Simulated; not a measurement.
Charge is removed step by step from the 4f7/2 level of Fl, starting from [Xe] 4f(5/2: 6, 7/2: 8) 5d10 5f14 6s2 6p6 6d10 7s2 7p2. Calculated with a radial shooting solver on a logarithmic mesh with Libxc functionals: Dirac Kohn-Sham, PBE, spin-unpolarised, spherical densities, finite nucleus; open shells fill j = l - 1/2 first; Fermi nuclear charge, rms radius 6.1 fm (estimated from 0.836 A^(1/3) + 0.57 fm).

removed (e)	E - E(0) (eV)	eigenvalue (eV)	E minus straight line (eV)
0	0.000	-1053.2	0.000
0.1	105.56	-1058.1	-2.253
0.2	211.62	-1063.1	-4.012
0.3	318.18	-1068.0	-5.276
0.4	425.23	-1073.0	-6.040
0.5	532.78	-1078.1	-6.302
0.6	640.84	-1083.1	-6.061
0.7	749.41	-1088.2	-5.312
0.8	858.48	-1093.3	-4.054
0.9	968.07	-1098.4	-2.284
1	1078.2	-1103.6	0.000

Removing the whole electron costs 1078.2 eV by Delta-SCF, against 1053.2 eV from minus the eigenvalue at the starting occupation. Slater's transition state (half an electron removed) gives 1078.1 eV. Integrating minus the eigenvalue over the occupation (Janak's theorem) gives 1078.2 eV. The mean slope of the eigenvalue, de/dn, is 50.4 eV per electron.

Cost: 11 timed runs behind this took 0.19 to 0.21 s of wall time each (median 0.2 s), on one thread (processor not recorded).
